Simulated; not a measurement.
Program: an electronic-structure code.

Input:

```yaml
crystal:
  periodic: [false, false, false]
  atoms:
    - { symbol: Ga, position_ang: [-0.13631, -0.319559, -0.057405] }
    - { symbol: H, position_ang: [0.060648, -0.827718, 1.429277] }
    - { symbol: O, position_ang: [1.303496, -0.36196, -1.167537] }
    - { symbol: H, position_ang: [2.120076, -0.626453, -0.706518] }
    - { symbol: H, position_ang: [-1.469737, 0.036205, -0.802287] }
    - { symbol: Cl, position_ang: [0.180641, 2.451305, 0.999632] }
    - { symbol: H, position_ang: [0.142086, 2.08898, 2.25394] }
basis:
  gaussian: { orbitals: def2-mTZVP }
hamiltonian:
  xc: pbe
neb:
  order_check: false
  images: 7
  f_tol: 0.2
  max_iterations: 8
  final_atoms:
    - { symbol: Ga, position: [0.02172881, 0.60637509, -0.61620644] }
    - { symbol: H, position: [0.063995, -0.19458972, 2.7588001] }
    - { symbol: O, position: [1.67360957, -0.05647944, -0.88349278] }
    - { symbol: H, position: [1.65989316, -0.99051939, -1.16544612] }
    - { symbol: H, position: [-1.33301299, -0.15068036, -0.80521101] }
    - { symbol: Cl, position: [0.08081145, 2.67624911, -0.00703439] }
    - { symbol: H, position: [0.03387499, 0.55044472, 2.66769263] }
  initial_path: idpp
```

Command:

```bash
$ dft run input.yaml --threads 2 --pin off --max-ram 3072MiB --backend cpu --events-out ev --progress --plain --runs-dir out
```

Problem. Does this input run?

Solution. The input was rejected before any iteration.

```
Error: 7 input errors — fix all and re-run
  1. invalid value for `neb.final_atoms`: atom 0 takes position alone, and under basis.gaussian position_ang alone
  2. invalid value for `neb.final_atoms`: atom 1 takes position alone, and under basis.gaussian position_ang alone
  3. invalid value for `neb.final_atoms`: atom 2 takes position alone, and under basis.gaussian position_ang alone
  4. invalid value for `neb.final_atoms`: atom 3 takes position alone, and under basis.gaussian position_ang alone
  5. invalid value for `neb.final_atoms`: atom 4 takes position alone, and under basis.gaussian position_ang alone
  6. invalid value for `neb.final_atoms`: atom 5 takes position alone, and under basis.gaussian position_ang alone
  7. invalid value for `neb.final_atoms`: atom 6 takes position alone, and under basis.gaussian position_ang alone
```

The PBE/def2-mTZVP path search behind this (7 atoms in its input) lasted 0.03 s of wall time on 2 threads of Intel Xeon 6975P-C (Granite Rapids). The host was shared, so the time is rough. The program was a development build.
